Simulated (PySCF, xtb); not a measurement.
In(F)2(Cl)(NH3) (ClF2H3InN), SMILES N.[F][In]([F])[Cl] (of its parts, which are bonded in the computed structure), neutral, multiplicity 1.

GFN2-xTB (xtb 6.7.1) at its own geometry gives an orbital gap of 3.50 eV and a dipole moment of 5.88 D.

Coordinates come from a B3LYP-D3(BJ)/def2-SVP optimisation. The structure was generated by enumeration; whether it is a known compound was not checked. The def2 effective core potentials stand for the cores of In; spin–orbit coupling is left out.

Problem. What does PySCF with B3LYP/def2-TZVP give? (Estimate from the structure and the level; the computed values follow.)

Solution. gap 6.35 eV (levels -8.62 and -2.27 eV), dipole 5.99 D.
